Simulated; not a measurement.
Worked example: the barrier

An elementary step of CH₇FOSi, closed shell (SiH₃OF ([OH][SiH2][F]) + CH₄ → CH₆OSi ([CH3][SiH2][OH]) + HF; bonds formed: Si1–C7, F2–H6; bonds broken: Si1–F2, H6–C7). “Start” is the structure reached by relaxing down from the saddle towards the reactants; PBE0-D4/def2-TZVP structures. The saddle:

```json
{"atom": "Si1", "x (Å)": "-0.6009", "y (Å)": "0.3087", "z (Å)": "-0.5707"}
{"atom": "F2", "x (Å)": "1.3707", "y (Å)": "0.6200", "z (Å)": "-0.8151"}
{"atom": "H3", "x (Å)": "-0.5513", "y (Å)": "-0.2713", "z (Å)": "-1.9285"}
{"atom": "H4", "x (Å)": "-1.9056", "y (Å)": "-0.1224", "z (Å)": "0.0029"}
{"atom": "O5", "x (Å)": "-0.7317", "y (Å)": "1.9172", "z (Å)": "-0.3041"}
{"atom": "H6", "x (Å)": "1.0269", "y (Å)": "-0.1898", "z (Å)": "0.0328"}
{"atom": "C7", "x (Å)": "0.3253", "y (Å)": "-0.9634", "z (Å)": "0.8273"}
{"atom": "H8", "x (Å)": "0.0525", "y (Å)": "2.4150", "z (Å)": "-0.5482"}
{"atom": "H9", "x (Å)": "-0.1994", "y (Å)": "-1.8544", "z (Å)": "0.4811"}
{"atom": "H10", "x (Å)": "1.3430", "y (Å)": "-1.2897", "z (Å)": "1.0881"}
{"atom": "H11", "x (Å)": "-0.1295", "y (Å)": "-0.5699", "z (Å)": "1.7343"}
```

Basis: def2-TZVPP and def2-QZVPP; cores frozen in the correlated methods.

Energies in eV:

| quantity | saddle | start |
| --- | --- | --- |
| Hartree–Fock, triple zeta (X = 3) | -13748.86055 | -13752.86132 |
| Hartree–Fock, quadruple zeta (X = 4) | -13749.40066 | -13753.42112 |
| MP2 correlation, X = 3 | -23.18436 | -22.20935 |
| MP2 correlation, X = 4 | -25.01656 | -24.02115 |
| CCSD(T) correlation, X = 3 | -24.81524 | -23.90867 |

Q: Work out the barrier at the basis limit: extrapolate Hartree–Fock as E(X) = E∞ + A exp(−7.88 √X) and the MP2 correlation as E(X) = E∞ + B X^−2.97 (the exponents that Neese and Valeev fitted for def2-TZVPP and QZVPP), then add CCSD(T) − MP2 in triple zeta.

A: Each step is linear, so take the differences first (saddle − start): Hartree–Fock 4.00077 (X = 3) and 4.02046 (X = 4); MP2 correlation -0.97501 and -0.99541; CCSD(T) correlation -0.90657.
Two points give E∞ = E(4) + w [E(4) − E(3)], with w = 1/(exp(7.88 (2 − √3)) − 1) = 0.1377 for Hartree–Fock and w = 1/((4/3)^2.97 − 1) = 0.7407 for the correlation.
Hartree–Fock: 4.02046 + 0.1377 × 0.01969 = 4.0232 eV.
MP2 correlation: -0.99541 + 0.7407 × (-0.02040) = -1.0105 eV.
CCSD(T) − MP2: -0.90657 − (-0.97501) = 0.0684 eV.
Sum: 4.0232 + (-1.0105) + 0.0684 = 3.0811 eV, or 71.05 kcal/mol. Plain CCSD(T) in triple zeta gives 3.0942 eV, so the larger basis shifts the result by -0.0131 eV.

No T1 diagnostic of these runs exceeds 0.012.

Labels in which every atom is bracketed show which atoms are joined, not bond orders.

For scale, one of the runs: CCSD(T)/def2-TZVPP, 233 basis functions, launched by `dft run in.yaml --threads 4 --pin off --events-out ev --progress --plain --max-ram 9574MiB`. Time: 2.5 min of wall clock on 4 CPU threads of an AMD EPYC; the host was shared. Peak host memory: 4.2 GiB.
